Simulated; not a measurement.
Problem. These are the eigenvalues of the occupied orbitals of an atom or ion with whole-number occupations (hartree). Calculated with a radial shooting solver on a logarithmic mesh with Libxc functionals: scalar-relativistic Kohn-Sham, r2SCAN, spin-polarised, spherical densities, finite nucleus; meta-GGA in the generalised Kohn-Sham scheme; Fermi nuclear charge, rms radius of each element as measured or else 0.836 A^(1/3) + 0.57 fm.

orbital  eigenvalue
1s up     -4148.675
1s down   -4148.675
2s up     -855.7567
2s down   -855.6707
2p up     -733.5802
2p down   -733.5088
3s up     -289.3667
3s down   -289.3397
3p up     -254.8332
3p down   -254.7985
3d up     -224.7518
3d down   -224.6856
4s up     -135.9587
4s down   -135.7482
4p up     -123.1757
4p down   -122.9687
4d up     -111.1177

Which element is it, and in what charge state? The configuration may be excited. Open shells, if any, are filled with parallel spins first.

Solution. Z = 90, thorium, charge +53: Th53+ in [Kr] 4d1. The list shows which subshells hold electrons but not how many an open one holds; the 1s level, -4148.7 hartree, gives Z - s = 91.1 by -(Z - s)^2/2, which with screening and relativity narrows Z to a few neighbours, and the depths of the outer levels then fix element, charge and occupations together.

Time and hardware: the run behind this took 0.11 s on one thread (processor not recorded).
